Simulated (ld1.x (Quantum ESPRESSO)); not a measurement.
# Np: PAW pseudisation with PBE, scalar-relativistic reference atom.

neptunium, PAW, made with ld1.x (Quantum ESPRESSO) 7.5 (PBE, scalar-relativistic). Core [Rn], reference 5f4 6d2 7s1 7p0. Waves: 7s (bound): rcut 2.30, rcutus 3.00 bohr; 7s channel at 0.05 Ry: rcut 2.30, rcutus 3.00 bohr; 7p (bound, empty): rcut 3.30, rcutus 4.35 bohr; 7p channel at 0.35 Ry: rcut 3.30, rcutus 4.35 bohr; 6d (bound): rcut 3.30, rcutus 3.55 bohr; 6d channel at 1.65 Ry: rcut 3.30, rcutus 3.55 bohr; 5f (bound): rcut 1.10, rcutus 1.50 bohr; 5f channel at 4.4 Ry: rcut 1.10, rcutus 1.50 bohr. Local part: all-electron potential smoothed inside 1.30 bohr (lloc = -2). Core correction: Bessel-smoothed model core inside 0.75 bohr. Augmentation charge: PSQ, inside the norm-conserving radii.

All-electron outer shells of the reference configuration (PBE, scalar-relativistic, ld1.x):

| shell | level (eV) | outermost node (bohr) | outermost maximum (bohr) |
| --- | --- | --- | --- |
| 6s | -49.11 | 0.76 | 1.32 |
| 6p | -23.22 | 0.87 | 1.58 |
| 7s | -3.99 | 1.71 | 3.46 |
| 5f | -3.48 | 0.43 | 1.02 |
| 6d | -1.82 | 1.05 | 2.41 |
| 7p | -1.03 | 2.19 | 5.10 |

Q: Does this generation succeed?

A: No. ld1.x (Quantum ESPRESSO) 7.5 stopped with "new_paw_hamiltonian: negative rho": the spherical valence density built from the smooth waves and the augmentation charge turned negative at some radius.

Run time: the calculation behind this lasted 0.33 s of wall time on one thread (processor not recorded).
